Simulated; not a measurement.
Results of a calculation; reference values are marked as such.
Ts I, 117 electrons, occupied as [Rn] 5f14 6d10 7s2 7p5 (a chosen configuration; the ground configuration is not known). Code: a radial shooting solver on a logarithmic mesh with Libxc functionals. Model: Dirac Kohn-Sham, LDA (Slater exchange, Perdew-Wang correlation), spin-unpolarised, spherical densities, point nucleus; open shells are shared between the two j in proportion to 2j + 1.

Normalised radial functions P(r) = r R(r) (large component), r in bohr:

r	7p1/2
0.002498	0.0469
0.00344	0.0580
0.004738	0.0714
0.006577	0.0867
0.009057	0.1010
0.01247	0.1090
0.01718	0.1011
0.02365	0.0650
0.03257	-0.0064
0.04486	-0.0963
0.06178	-0.1462
0.08508	-0.0791
0.1172	0.0977
0.1613	0.1969
0.2222	0.0191
0.306	-0.2504
0.4214	-0.1433
0.5803	0.2830
0.7991	0.3562
1.109	-0.1616
1.528	-0.6848
2.104	-0.7668
2.897	-0.5078
3.99	-0.2181
5.495	-0.0580
7.567	-0.0084
10.42	-0.0005

7p1/2: eigenvalue -12.811 eV, 5 radial nodes at r = 0.0318, 0.0993, 0.227, 0.471, 1.02 bohr, <r> = 2.20 bohr, 90 % of the charge inside 3.22 bohr.

Cost: the calculation behind this needed 0.25 s (wall time) on one thread (processor not recorded).
